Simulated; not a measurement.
Consider the formal exchange of groups at a B–N bond: `CBBN` + CH₄ → `CBBC` + NH₃.

Isolated molecules relaxed with PBE0-D4/def2-TZVP; ΔE leaves out vibrations. CCSD(T)/CBS is the MP2 limit (def2-TZVPP, def2-QZVPP) plus CCSD(T) − MP2 in def2-TZVPP, frozen cores. This one scheme is used for every species. Functionals use def2-TZVPP. HSE06 is defined as in plane-wave codes. One conformer a species, not always the lowest.

`CBBN`:

Cartesian coordinates in Å:
```
C 1.597 -0.465 0.639
B 0.079 -0.137 0.815
B -0.853 0.685 -0.309
N -1.646 0.122 -1.306
H 1.906 -1.388 1.139
H 2.120 0.340 1.182
H 1.977 -0.453 -0.384
H -0.397 -0.402 1.892
H -0.850 1.893 -0.263
H -2.189 0.673 -1.950
H -1.744 -0.868 -1.455
```

CH₄:

Cartesian coordinates in Å:
```
C 0.000 0.000 0.000
H 0.887 0.493 -0.397
H 0.219 -1.052 0.180
H -0.814 0.084 -0.719
H -0.292 0.476 0.936
```

`CBBC`:

Cartesian coordinates in Å:
```
C -1.283 1.337 0.695
B -0.927 0.247 -0.369
B 0.585 -0.246 -0.809
C 1.454 -1.338 -0.103
H -0.458 1.964 1.038
H -2.120 1.970 0.389
H -1.654 0.778 1.569
H -1.863 -0.301 -0.903
H 1.091 0.305 -1.759
H 2.235 -0.782 0.438
H 0.941 -1.968 0.626
H 1.998 -1.969 -0.812
```

NH₃:

```xyz
4

N     0.059   -0.227   -0.156
H    -0.913   -0.209    0.128
H     0.616   -0.195    0.689
H     0.237    0.632   -0.662
```

Question: Is it downhill or uphill in electronic energy at CCSD(T)/CBS, and by how much? (Estimate.)

Answer: The calculation gave: Uphill: ΔE = +129.9 kJ/mol.

Question: What do these levels give: B97M-V, r2SCANh-D4, r2SCAN0-D4, HSE06-D4, ωB97X-V, ωB97M-V, revPBE, r2SCAN0, LC-ωPBE, RPA@PBE/def2-TZVPP, CCSD(T)/def2-TZVPP, MP2/CBS(def2)? (Best estimate.)

Answer: The calculation gave: B97M-V 126.2, r2SCANh-D4 130.6, r2SCAN0-D4 130.9, HSE06-D4 129.9, ωB97X-V 130.5, ωB97M-V 131.8, revPBE 128.1, r2SCAN0 131.2, LC-ωPBE 132.0, RPA@PBE/def2-TZVPP 133.2, CCSD(T)/def2-TZVPP 132.5, MP2/CBS(def2) 131.5 kJ/mol.

Largest T1 diagnostic among the species: 0.012.

At CCSD(T), def2-SVP lies +21.3 kJ/mol from the extrapolated value and def2-TZVPP +2.7 kJ/mol. Leaving LDA and LC-ωPBE aside and taking each functional with its dispersion term where it has one, the values, not all of them listed here, spread over 10.2 kJ/mol, from B97M-V to CAM-B3LYP-D4. LDA lies +6.2 kJ/mol from PBE without D4.

Wall-clock times of runs on species here (4 to 12 atoms): PBE0-D4/def2-TZVPP single point (4 runs), 0.25 to 3.1 s each; B3LYP-D4/def2-TZVPP single point (4 runs), 0.4 to 5.5 s each; r2SCANh-D4/def2-TZVPP single point (4 runs), 0.7 to 4.9 s each; B97M-V/def2-TZVPP single point (4 runs), 1 to 11 s each; PBE0-D4/def2-TZVP relaxation (4 runs), 0.85 to 30 s each; PBE0-D4/def2-TZVP vibrational analysis (4 runs), 1.7 s to 2.8 min each. They ran on 2 threads of various AMD EPYC and Arm Neoverse processors (where recorded). Some hosts were shared, and the program was a development build.
